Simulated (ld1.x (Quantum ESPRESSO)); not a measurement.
Plane-wave convergence, TM potential for No (Z = 102)

nobelium (No), norm-conserving Troullier–Martins (Kleinman–Bylander form), made with ld1.x (Quantum ESPRESSO) 7.5 (PBE, scalar-relativistic). Core [Xe] 4f14 5d10 5f14, reference 6s2 6p6 6d1 7s1 7p0. Waves: 6s (bound): rc 1.90 bohr; 6p (bound): rc 2.35 bohr; 6d (bound): rc 3.75 bohr. Local part: all-electron potential smoothed inside 3.15 bohr (lloc = -1). Core correction: Bessel-smoothed model core inside 1.45 bohr.

Occupied shells without a wave of their own: 7s. They enter only through the test configuration that unscreens the potential, and ld1.x also counts them in the model core charge.

The pseudo-atom Hamiltonian at the reference potential is diagonalised in spherical Bessel functions j_l(qr) that vanish at 20 bohr, with q² up to the cutoff. All-electron valence levels (Ry): 6s -4.7357, 7s -0.3324, 6p -1.9152, 7p -0.0841, 6d -0.0477.

How do the lowest levels (Ry) of each channel move with the cutoff, and are there ghosts?

```tsv
cutoff (Ry)	s #1	s #2	s #3	p #1	p #2	d #1	f #1	f #2	Σ f·Δε (mRy)
8	-4.6034	-0.2980	-0.0222	-1.8176	-0.0776	-0.0416	0.0722	0.1909	858.1
10	-4.6070	-0.2985	-0.0223	-1.8857	-0.0803	-0.0462	0.0722	0.1909	437.8
15	-4.6597	-0.2989	-0.0223	-1.9133	-0.0814	-0.0476	0.0722	0.1909	164.5
18	-4.7046	-0.2995	-0.0224	-1.9134	-0.0814	-0.0476	0.0722	0.1909	73.7
21	-4.7213	-0.2997	-0.0224	-1.9139	-0.0814	-0.0476	0.0722	0.1909	36.7
30	-4.7297	-0.2999	-0.0224	-1.9152	-0.0814	-0.0476	0.0722	0.1909	12.4
35	-4.7303	-0.2999	-0.0224	-1.9152	-0.0814	-0.0476	0.0722	0.1909	11.0
40	-4.7326	-0.2999	-0.0224	-1.9152	-0.0814	-0.0476	0.0722	0.1909	6.4
45	-4.7340	-0.2999	-0.0224	-1.9152	-0.0814	-0.0476	0.0722	0.1909	3.4
55	-4.7355	-0.2999	-0.0225	-1.9152	-0.0814	-0.0476	0.0722	0.1909	0.4
60	-4.7356	-0.2999	-0.0225	-1.9152	-0.0814	-0.0476	0.0722	0.1909	0.3
400	-4.7357	-0.2999	-0.0225	-1.9152	-0.0814	-0.0476	0.0722	0.1909	0.0
```

Result: no extra level below or beside the all-electron valence levels (s, p, d, f tested); 10 mRy is reached at 40 Ry and 1 mRy at 50 Ry.

The potential misses its own reference levels by up to 0.4 eV. ld1.x takes every shell without a wave as core, so the model core holds the 7s electrons as well and exchange and correlation see them twice. This cancels in the reference configuration, but the file is broken for other ones, and its errors say nothing about a proper core correction. Its largest configuration-test error is -1944 meV.

Time and hardware: the run behind this took 4.1 s of wall time on one thread (processor not recorded).
